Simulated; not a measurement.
H2BN, SMILES `B[N]` (charge 0, multiplicity 3).

Cartesian coordinates (Å):
```xyz
4

B     -0.0665     0.0043     0.2472
N      1.3595    -0.0876     0.0164
H     -0.7233    -0.9947     0.2791
H     -0.5697     1.0780     0.4031
```
Charge 0, spin multiplicity 3.

Frozen-core energies in 6-31g from the program at a geometry from B3LYP-D3(BJ)/def2-TZVP; the HF reference has <S^2> = 2.01 and the T1 diagnostic is 0.021.

```
level  energy (Ha)
-----  -----------
HF       -80.19296
MP2      -80.29457
CCSD     -80.31935
```

Problem. Estimate the energies of CCSD(T), CCSDT, CCSDT(Q) and CCSDTQ, and give each level's difference from CCSDTQ.

Solution. 
```tsv
level	energy (Ha)	difference from CCSDTQ (mHa)
MP2	-80.29457	27.76
CCSD	-80.31935	2.98
CCSD(T)	-80.32155	0.78
CCSDT	-80.32218	0.15
CCSDT(Q)	-80.32232	0.01
CCSDTQ	-80.32233	0.00
```
